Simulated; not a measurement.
Consider the ligand exchange at the Al–C bond: `F[CH]([SiH3])[AlH][SiH3]` + `[AlH2][SH]` → `[AlH2][S][AlH][SiH3]` + `FC[SiH3]`.

Gas-phase electronic energies from the program, PBE0-D4/def2-TZVP geometries. CCSD(T)/CBS is the MP2 limit (def2-TZVPP, def2-QZVPP) plus CCSD(T) − MP2 in def2-TZVPP, frozen cores. This one scheme is used for every species. DFT in def2-TZVPP. B3LYP here is the variant with VWN-RPA as its local correlation; programs differ in this. One conformer a species, not always the lowest. Close contacts that the SMILES don't draw, and that count in the energies: H···Al 2.01 Å in `[AlH2][S][AlH][SiH3]`.

`F[CH]([SiH3])[AlH][SiH3]`:

Z-matrix (Å, degrees):
```
C
Si 1 1.890
Al 1 1.980 2 112.2
F 1 1.410 2 109.6 3 -125.2
H 1 1.102 2 106.4 3 118.7
H 2 1.486 1 111.9 3 177.8
H 2 1.489 1 107.2 3 -61.6
H 2 1.488 1 110.3 3 56.3
Si 3 2.457 1 115.9 2 55.6
H 3 1.585 1 119.5 2 -121.6
H 9 1.493 3 109.5 1 -84.5
H 9 1.490 3 113.2 1 155.6
H 9 1.491 3 111.5 1 33.8
```

`[AlH2][SH]`:

```xyz
5

Al   -0.481    0.391   -0.200
S     1.286   -0.174    0.947
H    -1.042    1.847    0.040
H    -1.109   -0.659   -1.200
H     1.346   -1.406    0.413
```

`[AlH2][S][AlH][SiH3]`:

Z-matrix (Å, degrees):
```
Al
Al 1 3.091
Si 1 2.969 2 47.9
S 1 2.237 2 44.1 3 156.6
H 1 1.589 2 90.5 3 -76.2
H 1 1.581 2 143.4 3 82.3
H 2 1.578 1 165.9 3 139.8
H 3 1.490 1 131.6 2 104.8
H 3 1.485 1 106.9 2 -118.5
H 3 1.536 1 38.4 2 149.3
```

`FC[SiH3]`:

Z-matrix (Å, degrees):
```
C
Si 1 1.895
F 1 1.391 2 110.4
H 1 1.095 2 111.2 3 120.0
H 1 1.095 2 111.2 3 -120.0
H 2 1.484 1 110.0 3 60.5
H 2 1.484 1 110.0 3 -60.5
H 2 1.488 1 107.8 3 180.0
```

```tsv
level	ΔE (kJ/mol)	difference from CCSD(T)/CBS
PBE0-D4	-145.4	-4.1
B3LYP-D4	-130.9	10.4
ωB97X-V	-136.5	4.8
ωB97M-V	-139.0	2.3
B2PLYP	-133.8	7.5
r2SCAN	-144.7	-3.4
PBE0	-143.5	-2.2
B3LYP	-126.4	14.9
HF/def2-TZVPP	-129.7	11.6
CCSD/def2-TZVPP	-135.9	5.4
CCSD(T)/def2-TZVPP	-138.8	2.5
HF/def2-QZVPP	-129.5	11.8
MP2/def2-QZVPP	-147.2	-5.9
SCS-MP2/def2-QZVPP	-141.1	0.2
MP2/CBS(def2)	-148.4	-7.1
CCSD/CBS(def2)	-138.5	2.8
CCSD(T)/CBS	-141.3	0
```

Largest T1 diagnostic among the species: 0.013.

The D4 term adds −4.5 kJ/mol with B3LYP and −1.9 kJ/mol with PBE0; it sums over pairs of atoms, weighted by their polarisabilities, and B3LYP, whose exchange is more repulsive, gets the larger term. From PBE to PBE0 (25 % exact exchange), in def2-TZVPP and without D4, ΔE moves by −6.5 kJ/mol.

CCSD(T)/CBS has its own doubt, a few kJ/mol and more with outer-core shells, so smaller differences from it don't rank the levels.

Wall times of runs on species here (5 to 13 atoms): PBE0-D4/def2-TZVPP single point (4 runs), 1.6 to 8.5 s each on 2 to 4 threads; B97M-V/def2-TZVPP single point (3 runs), 6 to 20 s each on 2 threads; wB97M-V/def2-TZVPP single point (4 runs), 7 to 29 s each on 2 to 4 threads; MP2/def2-QZVPP single point (3 runs), 10 to 48 s each on 2 to 4 threads; PBE0-D4/def2-TZVP vibrational analysis (3 runs), 32 s to 4.4 min each on 2 threads; CCSD(T)/def2-TZVPP single point (4 runs), 5.5 s to 10 min each on 2 to 4 threads. They ran on Arm Neoverse V1 or Arm Neoverse V2 (where recorded). Some hosts were shared, and the program was a development build.
